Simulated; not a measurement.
Ionisation ladder of lawrencium, from Lr to Lr6+. Each ion is in the ground configuration listed by NIST, and IE = E(next ion) - E(this ion). Method: Dirac Kohn-Sham, PBEsol, spin-unpolarised, spherical densities, point nucleus; open shells are shared between the two j in proportion to 2j + 1; computed with a radial shooting solver on a logarithmic mesh with Libxc functionals.

| species | configuration | E (hartree) | IE, Delta-SCF (eV) | -e(HOMO) (eV) | HOMO | <r> HOMO (bohr) | IE, NIST (eV) | kind | error (eV) |
|---|---|---|---|---|---|---|---|---|---|
| Lr | [Rn] 5f14 7s2 7p1 | -37776.7013 | 4.000 | 1.641 | 7p3/2 | 5.48 | 4.96 | exp. | -0.960 |
| Lr+ | [Rn] 5f14 7s2 | -37776.5543 | 14.847 | 11.522 | 7s1/2 | 3.17 | 14.54 | theory | +0.307 |
| Lr2+ | [Rn] 5f14 7s1 | -37776.0086 | 21.776 | 18.243 | 7s1/2 | 2.98 | 21.80 | theory | -0.024 |
| Lr3+ | [Rn] 5f14 | -37775.2084 | 45.771 | 36.010 | 5f7/2 | 1.00 | 43.6 | semi-emp. | +2.171 |
| Lr4+ | [Rn] 5f13 | -37773.5263 | 63.904 | 53.422 | 5f7/2 | 0.968 | 56 | theory | +7.904 |
| Lr5+ | [Rn] 5f12 | -37771.1779 | 83.251 | 72.133 | 5f7/2 | 0.940 | 80 | theory | +3.251 |
| Lr6+ | [Rn] 5f11 | -37768.1185 | 103.68 | 91.981 | 5f7/2 | 0.915 | 96 | theory | +7.7 |

Reference values: NIST Atomic Spectra Database (exp. = measured, semi-emp. = semi-empirical, theory = theoretical value adopted there). The ionisation energy per charge of the ion left behind rises most, in proportion, at Lr+ ([Rn] 5f14 7s2), from 4.000 to 7.424 eV. Spin polarisation and multiplet splitting are left out, so open shells lie too high by an amount that depends on their filling. Sharing an open shell by 2j + 1 raises it above the true ground level by a part of the spin-orbit splitting, which enters the differences from NIST.

Beside tabulated values, note that spin-unpolarised runs miss the spin-polarisation part of the exchange energy of open shells.

Cost: 8 timed runs behind this took 0.16 to 2.6 s of wall time each (median 0.17 s), on one thread (processor not recorded).
